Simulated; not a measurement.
Results of a calculation; reference values are marked as such.
Species: Zn2+. Configuration: [Ne] 3s2 3p5 3d10 4s1 (not the ground configuration). Level of theory: scalar-relativistic Kohn-Sham, r2SCAN, spin-polarised, spherical densities, finite nucleus; open shells are filled with parallel spins first; meta-GGA in the generalised Kohn-Sham scheme; Fermi nuclear charge, rms radius 3.9283 fm (a radial shooting solver on a logarithmic mesh with Libxc functionals).

Normalised radial functions P(r) = r R(r), r in bohr:

```
   r/bohr * 3d down, o 4s up, + 4s down (the largest magnitude, 1.08, reaches the edge; | marks zero, & curves that meet)
 0.001921                             *&
 0.002502                             *&
 0.003284                             *&
  0.00431                             *&
 0.005613                             *&
 0.007367                             * &
 0.009593                             * &
  0.01259                             *  &
   0.0164                             *  &
  0.02152                             *  &
  0.02825                             *  &
  0.03678                             *  &
  0.04828                             |*&
  0.06287                             &*
  0.08252                           & | *
   0.1083                         &   |   *
    0.141                        &    |     *
   0.1851                        &    |         *
   0.2411                           & |              *
   0.3164                             |  &                 *
   0.4153                             |       &                *
   0.5408                             |        &                 *
   0.7098                             |    &                    *
   0.9243                         &   |                     *
    1.213                &            |               *
     1.58           &                 |         *
    2.074          &                  |    *
    2.722               &             | *
    3.544                     +o      |*
    4.652                          +o *
    6.057                            &*
    7.951                             &
```

3d down: eigenvalue -38.163 eV, 0 radial nodes, <r> = 0.825 bohr, 90 % of the charge inside 1.40 bohr. 4s up: eigenvalue -26.502 eV, 3 radial nodes at r = 0.0649, 0.269, 0.829 bohr, <r> = 2.11 bohr, 90 % of the charge inside 3.11 bohr. 4s down (empty): eigenvalue -23.747 eV, 3 radial nodes at r = 0.0649, 0.269, 0.830 bohr, <r> = 2.13 bohr, 90 % of the charge inside 3.16 bohr.

Time and hardware: the run behind this took 0.16 s (wall time) on one thread (processor not recorded).
